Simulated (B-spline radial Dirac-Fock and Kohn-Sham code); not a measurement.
# Electron momentum distribution of Fm³⁺: Compton profiles

System: the Fm³⁺ ion, [Rn] 5f9 6d2 (not the ground configuration).

Level of theory: the impulse approximation on Dirac-Fock orbitals of the configuration average with a finite nucleus; a radial atomic solver. pz is in atomic units of momentum; subshell profiles are per electron, for a selection of subshells; open shells are spread over both j values by their weights.

| pz | J total | J 3p1/2 | J 4s1/2 | J 6p3/2 | J 6d5/2 |
| --- | --- | --- | --- | --- | --- |
| 0 | 9.729 | 0.0298 | 0.0999 | 0.361 | 0.377 |
| 0.15 | 9.703 | 0.0298 | 0.0998 | 0.361 | 0.377 |
| 0.21 | 9.678 | 0.0298 | 0.0997 | 0.360 | 0.377 |
| 0.31 | 9.615 | 0.0298 | 0.0994 | 0.358 | 0.377 |
| 0.45 | 9.469 | 0.0298 | 0.0988 | 0.351 | 0.373 |
| 0.65 | 9.125 | 0.0298 | 0.0976 | 0.325 | 0.353 |
| 0.94 | 8.351 | 0.0298 | 0.0952 | 0.255 | 0.280 |
| 1.4 | 6.957 | 0.0298 | 0.0897 | 0.122 | 0.129 |
| 2 | 5.738 | 0.0298 | 0.0803 | 0.0330 | 0.0287 |
| 2.9 | 4.608 | 0.0297 | 0.0633 | 0.0189 | 0.00711 |
| 4.2 | 3.173 | 0.0295 | 0.0394 | 0.0100 | 0.00550 |
| 6.1 | 2.102 | 0.0286 | 0.0175 | 0.00210 | 0.00117 |
| 8.8 | 1.443 | 0.0256 | 0.0109 | 0.00150 | 0.000521 |
| 13 | 0.7925 | 0.0179 | 0.00849 | 0.000249 | 0.000205 |
| 19 | 0.3935 | 0.00740 | 0.00195 | 0.000171 | 4.14e-05 |
| 27 | 0.1864 | 0.00177 | 0.00107 | 3.11e-05 | 3.32e-05 |
| 39 | 0.07643 | 0.00106 | 0.000474 | 1.50e-05 | 9.45e-06 |
| 57 | 0.02757 | 0.000727 | 5.24e-05 | 7.49e-06 | 1.06e-06 |
| 83 | 0.009907 | 0.000242 | 3.20e-05 | 1.50e-06 | < 1e-6 |
| 120 | 0.003582 | 5.56e-05 | 1.94e-05 | < 1e-6 | < 1e-6 |

J(0) = 9.729. The 6p3/2 subshell gives the largest part, 15 %.

Mean momentum ⟨p⟩ by subshell (a.u.): 1s1/2 132, 2s1/2 46.8, 2p1/2 60.3, 2p3/2 45.6, 3s1/2 22.8, 3p1/2 27.1, 3p3/2 22.7, 3d3/2 27.2, 3d5/2 26.0, 4s1/2 12.3, 4p1/2 13.8, 4p3/2 12.1, 4d3/2 13.6, 4d5/2 13.1, 4f5/2 14.5, 4f7/2 14.3, 5s1/2 6.35, 5p1/2 6.86, 5p3/2 6.01, 5d3/2 6.21, 5d5/2 5.96, 5f5/2 5.17, 5f7/2 5.05, 6s1/2 2.78, 6p1/2 2.85, 6p3/2 2.38, 6d3/2 1.96, 6d5/2 1.86.

Values without a named source are computed, but for edge energies of neutral atoms, which are taken from tables.
